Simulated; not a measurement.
The numbers below are computed, except where a source is named.
Species: Sn+. Configuration: [Kr] 4d10 5s2 5p1. Level of theory: Dirac Kohn-Sham, BLYP, spin-unpolarised, spherical densities, finite nucleus; open shells fill j = l - 1/2 first; Fermi nuclear charge, rms radius 4.6519 fm (a radial shooting solver on a logarithmic mesh with Libxc functionals).

Normalised radial functions P(r) = r R(r) (large component), r in bohr:

```
   r/bohr * 4s1/2, o 5p1/2 (the largest magnitude, 1.29, reaches the edge; | marks zero, & curves that meet)
 0.004989                             o   *
 0.005808                             o    *
 0.006707                             o    *
 0.007746                             o    *
 0.008946                             o     *
  0.01041                             o     *
  0.01203                             |o    *
  0.01389                             |o    *
  0.01604                             |o    *
  0.01853                             |o    *
  0.02157                             |o   *
  0.02491                             |o  *
  0.02877                             | o*
  0.03322                             |*o
  0.03867                            *| o
  0.04466                          *  | o
  0.05158                        *    |  o
  0.05957                      *      |  o
   0.0688                    *        |  o
  0.08009                   *         | o
   0.0925                   *         | o
   0.1068                     *       |o
   0.1234                        *    o
   0.1436                            o*
   0.1659                           o |    *
   0.1916                          o  |         *
   0.2212                         o   |             *
   0.2555                         o   |              *
   0.2974                          o  |             *
   0.3435                           o |        *
   0.3967                             o*
   0.4581                     *       |  o
   0.5334            *                |    o
    0.616     *                       |     o
   0.7114  *                          |     o
   0.8215   *                         |    o
   0.9488      *                      | o
    1.105            *               o|
    1.276                 *      o    |
    1.473                     o*      |
    1.701                  o      *   |
    1.981                o          * |
    2.287               o            *|
    2.642                o            *
    3.051                 o           *
    3.523                   o         *
    4.102                     o       *
    4.737                       o     *
    5.471                         o   *
    6.318                           o *
    7.355                            o*
    8.495                             &
     9.81                             &
```

4s1/2: eigenvalue -141.38 eV, 3 radial nodes at r = 0.0363, 0.145, 0.403 bohr, <r> = 0.818 bohr, 90 % of the charge inside 1.19 bohr. 5p1/2: eigenvalue -10.530 eV, 3 radial nodes at r = 0.125, 0.386, 1.06 bohr, <r> = 2.85 bohr, 90 % of the charge inside 4.27 bohr.

Time and hardware: the run behind this took 0.18 s (wall time) on one thread (processor not recorded).
